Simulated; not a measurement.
The numbers below are computed, except where a source is named.
Bh+, 106 electrons, occupied as [Rn] 5f14 6d3.75 7s2 7p0.25 (fractional occupations, a model configuration). Level of theory: scalar-relativistic Kohn-Sham, PBEsol, spin-polarised, spherical densities, point nucleus; open shells are filled with parallel spins first (spin-orbit coupling, left out, can overturn this in heavy ions) (a radial shooting solver on a logarithmic mesh with Libxc functionals).

Local quantities along the radius. ELF = 1/(1 + alpha^2) is the electron localisation function; alpha = (tau - tau_W)/tau_unif compares the Pauli kinetic energy density with that of the uniform gas (summed over spins). tau is taken from the large components.

```
   r/bohr * ELF (the largest magnitude, 1, reaches the edge; | marks zero)
0.0005507 |                                                      *
0.0007645 |                                                      *
 0.001053 |                                                      *
 0.001462 |                                                      *
 0.002013 |                                                      *
 0.002794 |                                                      *
 0.003879 |                                                      *
 0.005341 |                                                    *
 0.007415 |                                               *
  0.01021 |                               *
  0.01418 |                  *
  0.01952 |                        *
   0.0271 |                                      *
  0.03732 |                                      *
   0.0518 |                      *
  0.07134 |                       *
  0.09904 |                                     *
   0.1364 |                        *
   0.1893 |                        *
   0.2628 |                                      *
   0.3619 |                  *
   0.5024 |                             *
   0.6919 |                                *
   0.9605 |                         *
    1.323 |                           *
    1.836 |                     *
    2.529 |                       *
     3.51 |                     *
    4.834 |    *
    6.711 *
    9.242 *
```

On this mesh the ELF has minima near r = 0.014, 0.061, 0.16, 0.42, 2.2 bohr, which separate the shells, and maxima near 0.032 (0.75), 0.099 (0.70), 0.26 (0.70), 0.59 (0.64), 1.3 (0.50), 3.0 (0.45).

Cost: the calculation behind this took 0.53 s of wall time on one thread of Arm Neoverse N1. The host was shared, so the time is rough.
